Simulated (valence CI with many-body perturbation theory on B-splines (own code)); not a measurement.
## Forbidden lines of Bk XVII

Computed by valence CI with perturbative core correlation (CI+MBPT): three valence electrons over a frozen Dirac-Fock core [Xe] 4f14 5d10, a basis of 7 s, 7 p, 7 d, 7 f, 4 g, 2 h functions for each j, with the one-electron correlation potential Σ1 (screened to all orders), the two-electron term Σ2, the three-electron term Σ3, Breit, model QED; selected single and double excitations, second order for the rest, scaled by the run's own slope (own B-spline code, finite nucleus).

No measured levels were compared; by estimate terms of the open shell hold to a few per cent of their energy, and close levels can change places; configurations with another count of f electrons can be misplaced by thousands of cm⁻¹. The lowest computed level is not the ground level that NIST lists (2F°5/2, for many ions itself from theory).

Lines 1 to 36 of 36 in falling wavelength, among levels below 789050 cm⁻¹, chosen from the decays that carry over 1 % of a level's rate. Wavelengths and rates use the calculated energies, so an error of 5000 cm⁻¹ moves a line at 1077 nm by 54 % and its rate by three times that or more. Electric multipoles are in the length gauge, E1 and E2 with the static RPA response of the core. Weak lines are less certain than strong ones. Lines between different terms over intervals too small for the method are left out, as are lines whose strength nearly cancels. Where a level lies close to another of its J and parity, the split of strength between their lines is uncertain.

Levels are named by their leading jj configuration (3d3/2^4 stands for four electrons in 3d with j = 3/2), which in mixed levels can hold well under half, so a name can repeat and another be missing. Letters in brackets count levels of one name in rising energy.

```
λ vac (nm)                        Upper                        Lower  Type   A (s⁻¹)  Branch %
      1077           (5f5/2 6s^2) J=5/2           (6s^2 6p1/2) J=1/2    E2  1.22e-03     100.0
      1063      (5f5/2 5f7/2 6s) J=13/2  (5f5/2 5f7/2 6s) J=11/2 [b]    M1  2.89e+00       2.7
     889.4          (5f7/2^2 6s) J=13/2  (5f5/2 5f7/2 6s) J=11/2 [a]    M1  3.94e+01     100.0
     830.1  (5f5/2 5f7/2 6s) J=11/2 [b]   (5f5/2 5f7/2 6s) J=9/2 [b]    M1  4.12e+00      11.2
     800.5          (5f7/2^2 6s) J=11/2  (5f5/2 5f7/2 6s) J=11/2 [b]    M1  1.28e+01       7.5
     740.8  (5f5/2 5f7/2 6s) J=11/2 [a]           (5f5/2^2 6s) J=9/2    M1  7.80e+01      99.5
     708.9  (5f5/2 5f7/2 6s) J=11/2 [b]          (5f7/2^2 6s) J=13/2    M1  6.36e+00      17.3
     635.0  (5f5/2 5f7/2 6s) J=11/2 [b]   (5f5/2 5f7/2 6s) J=9/2 [a]    M1  2.07e+01      56.2
     589.1       (5f5/2 5f7/2^2) J=17/2   (5f5/2^2 5f7/2) J=15/2 [b]    M1  3.25e+01      52.1
     536.5           (5f7/2 6s^2) J=7/2           (5f5/2 6s^2) J=5/2    M1  7.51e+01     100.0
     425.3      (5f5/2 5f7/2 6s) J=13/2          (5f7/2^2 6s) J=13/2    M1  3.04e+01      27.9
     407.5          (5f7/2^2 6s) J=11/2   (5f5/2 5f7/2 6s) J=9/2 [b]    M1  2.23e+01      13.0
     354.1          (5f7/2^2 6s) J=11/2   (5f5/2 5f7/2 6s) J=9/2 [a]    M1  8.63e+01      50.3
     349.1  (5f5/2 5f7/2 6s) J=11/2 [b]       (5f7/2 6s 6p1/2) J=9/2    M1  3.68e+00      10.0
     309.6       (5f5/2 5f7/2^2) J=17/2   (5f5/2^2 5f7/2) J=15/2 [a]    M1  2.95e+01      47.2
     287.7      (5f5/2 5f7/2 6s) J=13/2  (5f5/2 5f7/2 6s) J=11/2 [a]    M1  7.52e+01      69.1
     264.2          (5f7/2^2 6s) J=11/2  (5f5/2 5f7/2 6s) J=11/2 [a]    M1  1.31e+01       7.6
     257.4  (5f5/2 5f7/2 6s) J=11/2 [b]           (5f5/2^2 6s) J=9/2    M1  1.63e+00       4.4
     243.1          (5f7/2^2 6s) J=11/2       (5f7/2 6s 6p1/2) J=9/2    M1  2.17e+01      12.6
     194.8          (5f7/2^2 6s) J=11/2           (5f5/2^2 6s) J=9/2    M1  1.30e+01       7.6
     63.16      (5f7/2 6s 6p3/2) J=11/2           (5f7/2^2 6s) J=9/2    M1  1.44e+03       1.8
     58.17      (5f7/2 6s 6p3/2) J=11/2   (5f5/2 5f7/2 6s) J=9/2 [b]    M1  9.81e+03      11.9
     58.17      (5f7/2 6s 6p3/2) J=11/2   (5f5/2 5f7/2 6s) J=9/2 [b]    E2  1.34e+03       1.6
     57.67           (6s^2 6p3/2) J=3/2           (5f7/2 6s^2) J=7/2    E2  7.18e+03       7.5
     57.48      (5f7/2 6s 6p3/2) J=11/2          (5f7/2^2 6s) J=13/2    E2  3.85e+03       4.7
     56.94      (5f7/2 6s 6p3/2) J=11/2   (5f5/2 5f7/2 6s) J=9/2 [a]    M1  1.29e+04      15.7
     56.94      (5f7/2 6s 6p3/2) J=11/2   (5f5/2 5f7/2 6s) J=9/2 [a]    E2  1.29e+03       1.6
     55.28      (5f7/2 6s 6p3/2) J=11/2   (5f7/2 6s 6p1/2) J=7/2 [b]    E2  2.03e+03       2.5
     53.05      (5f7/2 6s 6p3/2) J=11/2       (5f7/2 6s 6p1/2) J=9/2    M1  3.29e+04      40.0
     53.05      (5f7/2 6s 6p3/2) J=11/2       (5f7/2 6s 6p1/2) J=9/2    E2  1.59e+03       1.9
     52.07           (6s^2 6p3/2) J=3/2           (5f5/2 6s^2) J=5/2    E2  1.86e+03       1.9
     50.75      (5f7/2 6s 6p3/2) J=11/2   (5f7/2 6s 6p1/2) J=7/2 [a]    E2  8.01e+03       9.7
     50.32      (5f7/2 6s 6p3/2) J=11/2           (5f5/2^2 6s) J=9/2    M1  3.96e+03       4.8
     49.67           (6s^2 6p3/2) J=3/2           (6s^2 6p1/2) J=1/2    M1  6.85e+04      71.3
     49.67           (6s^2 6p3/2) J=3/2           (6s^2 6p1/2) J=1/2    E2  1.86e+04      19.3
     48.48      (5f7/2 6s 6p3/2) J=11/2       (5f5/2 6s 6p1/2) J=7/2    E2  1.18e+03       1.4
```

The calculation behind this needed 2.3 min of wall time on one thread of Intel Xeon at 2.3 GHz. The host was shared with other jobs, which can slow a run.
